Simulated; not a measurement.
Input:

Input:
```yaml
crystal:
  periodic: [false, false, false]
  atoms:
    - {symbol: Sn, position_ang: [-0.18070202, -0.06619543, 0.31402801]}
    - {symbol: F, position_ang: [1.82466234, 0.14524483, 0.28065493]}
    - {symbol: F, position_ang: [-0.25944832, -1.35532571, -1.23492295]}
    - {symbol: F, position_ang: [-0.56131392, 1.57783327, -0.79033206]}
basis:
  gaussian:
    orbitals: def2-TZVPD
hamiltonian:
  xc: {name: LC-wPBE}
total_charge: -1
output: {forces: true}
```

### Question
Which total energy does the run end on?

### Answer
-514.06129 Eh (LC-wPBE/def2-TZVPD). The basis has 176 functions.

It need not be the lowest isomer of its formula. Whether it binds its extra electron was not tested at this geometry.
